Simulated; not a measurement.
Molecule: C$_{4}$H$_{13}$NSi, charge 0, multiplicity 1. 
Geometry from a B3LYP-D3(BJ)/def2-TZVP optimisation:
SMILES: CC(C)(C)N[SiH3]
```xyz
19

C     -1.4149    -0.4930     1.1994
C     -0.8077    -0.0181    -0.1297
C     -1.7946     0.9058    -0.8489
C     -0.4991    -1.2266    -1.0159
N      0.4354     0.7313     0.1087
Si     2.0235     0.1027     0.3213
H     -1.6347     0.3606     1.8442
H     -0.7170    -1.1444     1.7278
H     -2.3443    -1.0440     1.0380
H     -1.3785     1.2406    -1.7997
H     -2.0083     1.7885    -0.2407
H     -2.7407     0.3960    -1.0400
H     -0.0580    -0.9108    -1.9619
H      0.1944    -1.9144    -0.5258
H     -1.4133    -1.7820    -1.2276
H      0.2623     1.6300     0.5346
H      2.5748    -0.4575    -0.9359
H      2.1304    -0.9778     1.3411
H      2.8539     1.2493     0.7579
```

Total electronic energies in hartree. Correlated levels leave the core frozen unless marked. Spin-orbit coupling is left out. Non-relativistic. Basis-set limits of correlation are two-point, X^-3; Hartree-Fock from the larger set. The bracket is a focal-point correction in the basis named.

```json
[
 {"level": "RI-HF/aug-cc-pV(T+d)Z", "program": "unnamed code", "energy (Eh)": "-502.53700"},
 {"level": "revPBE/def2-TZVPD", "program": "unnamed code", "energy (Eh)": "-504.46207"},
 {"level": "B97M-V/def2-TZVPD", "program": "unnamed code", "energy (Eh)": "-504.52383"},
 {"level": "PBE0/STO-3G", "program": "unnamed code", "energy (Eh)": "-498.18953"},
 {"level": "BHLYP-D4/def2-TZVPD", "program": "unnamed code + dftd4", "energy (Eh)": "-504.48498"},
 {"level": "BHLYP/def2-TZVPD", "program": "unnamed code", "energy (Eh)": "-504.46594"},
 {"level": "r2SCAN0-D4/def2-TZVPD", "program": "unnamed code + dftd4", "energy (Eh)": "-504.42638"},
 {"level": "r2SCAN0/def2-TZVPD", "program": "unnamed code", "energy (Eh)": "-504.42121"},
 {"level": "LC-wPBE/def2-TZVPD", "program": "unnamed code", "energy (Eh)": "-504.38820"},
 {"level": "B2PLYP/def2-TZVPD", "program": "unnamed code", "energy (Eh)": "-504.27093"},
 {"level": "MP2/cc-pVTZ", "program": "unnamed code", "energy (Eh)": "-503.58655"},
 {"level": "MP2/cc-pwCVTZ", "program": "unnamed code", "energy (Eh)": "-503.60575"},
 {"level": "RI-MP2/cc-pV(T+d)Z", "program": "unnamed code", "energy (Eh)": "-503.59037"},
 {"level": "SCS-MP2/aug-cc-pV(D+d)Z", "program": "unnamed code", "energy (Eh)": "-503.37418"},
 {"level": "RI-MP2/CBS(aug-cc-pV(T+d)Z,aug-cc-pV(Q+d)Z)+[CCSD(T)-MP2]/aug-cc-pV(T+d)Z", "program": "unnamed code", "energy (Eh)": "-503.8391"}
]
```

Totals of different functionals don't rank their quality; only differences between species are comparable.
